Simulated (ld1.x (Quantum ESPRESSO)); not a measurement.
Wu–Cohen TM dataset for Gd (Z = 64), scalar-relativistic all-electron reference.

ld1.x (Quantum ESPRESSO) 7.5 input, shortened:

```
&input
   title='Gd', zed=64., rel=1, dft='WC', iswitch=3,
   config='[Xe] 4f7 5d1 6s2 6p0'
 /
 &inputp
   pseudotype=2, tm=.true., lloc=0,
   nlcc=.false.
 /
4
5P  2  1   6.00   0.00  2.15  2.15  0.0
5D  3  2   1.00   0.00  2.15  2.15  0.0
4F  4  3   7.00   0.00  1.50  1.50  0.0
5S  1  0   2.00   0.00  1.85  1.85  0.0
 &test
   configts(1)='4f7 5s2 5p6 5d1 6s2 6p0'
 /
```

Occupied shells without a wave of their own: 6s. They enter only through the test configuration that unscreens the potential.

All-electron outer shells of the reference configuration (Wu–Cohen, scalar-relativistic, ld1.x):

| shell | level (eV) | outermost node (bohr) | outermost maximum (bohr) |
| --- | --- | --- | --- |
| 4p | -276.22 | 0.29 | 0.54 |
| 4d | -147.64 | 0.27 | 0.56 |
| 5s | -49.74 | 0.65 | 1.20 |
| 5p | -27.25 | 0.70 | 1.35 |
| 4f | -8.71 | – | 0.56 |
| 6s | -4.16 | 1.60 | 3.37 |
| 5d | -2.55 | 0.79 | 1.97 |
| 6p | -1.30 | 1.92 | 4.50 |

**Question.** Estimate the cutoffs (Ry, on a coarse ladder) from which the occupation-weighted sum of valence levels, in a spherical-Bessel basis at the reference potential, stays within 10 and 1 mRy of its value at 400 Ry.

**Answer.** 180 Ry and 300 Ry.

**Question.** What does a ghost test show?

**Answer.** No extra level below or beside the all-electron valence levels (p, d, f, s tested).

**Question.** Which valence shell sets the plane-wave cutoff?

**Answer.** 4f: its level needs 180 Ry to come within 1 mRy, against 50 Ry for 5s.

**Question.** Tests: 4f7 5s2 5p6 5d1 6s1 6p0; 4f7 5s2 5p6 5d1 6s0 6p0; 4f7 5s2 5p6 5d0 6s0 6p0; 4f7 5s2 5p6 5d1.5 6s1.5 6p0; 4f7 5s2 5p6 5d1 6s1.5 6p0; 4f7 5s2 5p5 5d1 6s2 6p0; 4f7 5s2 5p6 5d1 6s0 6p1. Which has the largest error in its energy relative to the reference configuration, and how large is it?

**Answer.** 4f7 5s2 5p6 5d0 6s0 6p0, with -2013 meV (all-electron minus pseudo) on +38.45 eV.

Cost: the calculation behind this took 1.9 s on one thread (processor not recorded).
